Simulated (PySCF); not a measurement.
Isomers of C6H10F2SSi, one GFN2-xTB conformer each. Single-point energies are computed at PBE0/pcSseg-1 (PySCF, gas phase, no added dispersion term), electronic only.

```csv
SMILES,GFN2-xTB relative energy (kJ/mol)
FC(F)[C@@H]1CC(=S)CC[SiH2]1,192.5
CC#C[C@@H](F)[C@H](F)[SiH2]SC,290.3
FC(F)[C@H]1CCC(=S)C[SiH2]1,174.3
FC[C@]1([SiH2]F)CCC(=S)C1,0.0
CS[Si@@H]1CCC=C(F)[C@H]1F,191.4
C#C[C@H](CSCC)[SiH](F)F,37.9
CC#C[C@@H](F)[C@@H](F)[SiH2]SC,287.8
F[C@@H]1C[SiH2][C@@H]2S[C@H]1C[C@H]2F,141.2
```

Conformers: `[F:1][CH:2]([F:3])[C@@H:4]1[CH2:5][C:6](=[S:7])[CH2:8][CH2:9][SiH2:10]1` with F1–C2–C4–C5 86°, C2–C4–C5–C6 -69°, C4–C5–C6–S7 110°, C5–C6–C8–C9 70°, C6–C8–C9–Si10 -55°; `[CH3:1][C:2]#[C:3][C@@H:4]([F:5])[C@H:6]([F:7])[SiH2:8][S:9][CH3:10]` with C3–C4–C6–F7 -42°, C4–C6–Si8–S9 -64°, C6–Si8–S9–C10 -177°; `[F:1][CH:2]([F:3])[C@H:4]1[CH2:5][CH2:6][C:7](=[S:8])[CH2:9][SiH2:10]1` with F1–C2–C4–C5 69°, C2–C4–C5–C6 179°, C4–C5–C6–C7 -66°, C5–C6–C7–S8 -99°, C6–C7–C9–Si10 -66°; `[F:1][CH2:2][C@:3]1([SiH2:4][F:5])[CH2:6][CH2:7][C:8](=[S:9])[CH2:10]1` with F1–C2–C3–Si4 53°, C2–C3–Si4–F5 177°, C2–C3–C6–C7 -80°, C3–C6–C7–C8 -23°, C6–C7–C8–S9 -179°, C7–C8–C10–C3 20°; `[CH3:1][S:2][Si@@H:3]1[CH2:4][CH2:5][CH:6]=[C:7]([F:8])[C@H:9]1[F:10]` with C1–S2–Si3–C4 -177°, S2–Si3–C4–C5 -139°, Si3–C4–C5–C6 58°, C4–C5–C6–C7 -56°, C6–C7–C9–F10 -74°; `[CH:1]#[C:2][C@H:3]([CH2:4][S:5][CH2:6][CH3:7])[SiH:8]([F:9])[F:10]` with C2–C3–C4–S5 -72°, C3–C4–S5–C6 -118°, C4–S5–C6–C7 -76°, C2–C3–Si8–F9 174°; `[CH3:1][C:2]#[C:3][C@@H:4]([F:5])[C@@H:6]([F:7])[SiH2:8][S:9][CH3:10]` with C3–C4–C6–F7 154°, C4–C6–Si8–S9 160°, C6–Si8–S9–C10 60°.

Question: What does PBE0/pcSseg-1 give for the same structures?

Answer: 
```json
{"SMILES": "C#C[C@H](CSCC)[SiH](F)F", "PBE0/pcSseg-1 E (Eh)": "-1121.27428", "PBE0/pcSseg-1 (kJ/mol)": "0.0", "GFN2-xTB (kJ/mol)": "37.9", "point group": "C1"}
{"SMILES": "FC[C@]1([SiH2]F)CCC(=S)C1", "PBE0/pcSseg-1 E (Eh)": "-1121.26217", "PBE0/pcSseg-1 (kJ/mol)": "31.8", "GFN2-xTB (kJ/mol)": "0.0", "point group": "C1"}
{"SMILES": "F[C@@H]1C[SiH2][C@@H]2S[C@H]1C[C@H]2F", "PBE0/pcSseg-1 E (Eh)": "-1121.23205", "PBE0/pcSseg-1 (kJ/mol)": "110.9", "GFN2-xTB (kJ/mol)": "141.2", "point group": "C1"}
{"SMILES": "FC(F)[C@H]1CCC(=S)C[SiH2]1", "PBE0/pcSseg-1 E (Eh)": "-1121.22747", "PBE0/pcSseg-1 (kJ/mol)": "122.9", "GFN2-xTB (kJ/mol)": "174.3", "point group": "C1"}
{"SMILES": "CS[Si@@H]1CCC=C(F)[C@H]1F", "PBE0/pcSseg-1 E (Eh)": "-1121.22725", "PBE0/pcSseg-1 (kJ/mol)": "123.5", "GFN2-xTB (kJ/mol)": "191.4", "point group": "C1"}
{"SMILES": "FC(F)[C@@H]1CC(=S)CC[SiH2]1", "PBE0/pcSseg-1 E (Eh)": "-1121.22046", "PBE0/pcSseg-1 (kJ/mol)": "141.3", "GFN2-xTB (kJ/mol)": "192.5", "point group": "C1"}
{"SMILES": "CC#C[C@@H](F)[C@@H](F)[SiH2]SC", "PBE0/pcSseg-1 E (Eh)": "-1121.16567", "PBE0/pcSseg-1 (kJ/mol)": "285.2", "GFN2-xTB (kJ/mol)": "287.8", "point group": "C1"}
{"SMILES": "CC#C[C@@H](F)[C@H](F)[SiH2]SC", "PBE0/pcSseg-1 E (Eh)": "-1121.16103", "PBE0/pcSseg-1 (kJ/mol)": "297.4", "GFN2-xTB (kJ/mol)": "290.3", "point group": "C1"}
```

GFN2-xTB puts FC[C@]1([SiH2]F)CCC(=S)C1 lowest instead; measured from each level's own lowest isomer, the values differ by up to 67.9 kJ/mol (CS[Si@@H]1CCC=C(F)[C@H]1F: 191.4 against 123.5). As drawn, the lowest has an Si–F bond, which the highest lacks. Neighbours about 10 kJ/mol apart or less (FC(F)[C@H]1CCC(=S)C[SiH2]1 and CS[Si@@H]1CCC=C(F)[C@H]1F) can change places with a better method, another conformer or zero-point energy. CC#C[C@@H](F)[C@@H](F)[SiH2]SC and CC#C[C@@H](F)[C@H](F)[SiH2]SC are stereoisomers, 12.2 kJ/mol apart in the conformers taken.

Question: Which frontier levels, dipoles and rotational constants go with these structures?

Answer: 
| SMILES | HOMO (eV, PBE0/pcSseg-1) | LUMO (eV) | dipole (D) | A, B, C (MHz) |
| --- | --- | --- | --- | --- |
| C#C[C@H](CSCC)[SiH](F)F | -6.80 | 0.30 | 2.05 | 1263, 686.9, 495.4 |
| FC[C@]1([SiH2]F)CCC(=S)C1 | -6.44 | -2.18 | 1.56 | 1444, 611.9, 511.4 |
| F[C@@H]1C[SiH2][C@@H]2S[C@H]1C[C@H]2F | -6.47 | 0.35 | 2.98 | 1468, 886.2, 782.7 |
| FC(F)[C@H]1CCC(=S)C[SiH2]1 | -6.36 | -2.07 | 1.42 | 1967, 538.3, 465.7 |
| CS[Si@@H]1CCC=C(F)[C@H]1F | -7.07 | -0.52 | 1.51 | 1329, 684.4, 604.7 |
| FC(F)[C@@H]1CC(=S)CC[SiH2]1 | -6.46 | -2.14 | 3.01 | 1303, 854.8, 650.7 |
| CC#C[C@@H](F)[C@@H](F)[SiH2]SC | -6.83 | 0.19 | 2.55 | 1390, 492.4, 424.3 |
| CC#C[C@@H](F)[C@H](F)[SiH2]SC | -7.01 | 0.01 | 1.14 | 2428, 397.2, 372.8 |

Cost: 8 timed runs behind this (PBE0/pcSseg-1 NMR shielding; inputs of 20 atoms) took 80 s to 2.3 min of wall time each (median 1.7 min), on one thread of Arm Neoverse N1 or Intel Xeon. The hosts were shared with other jobs.
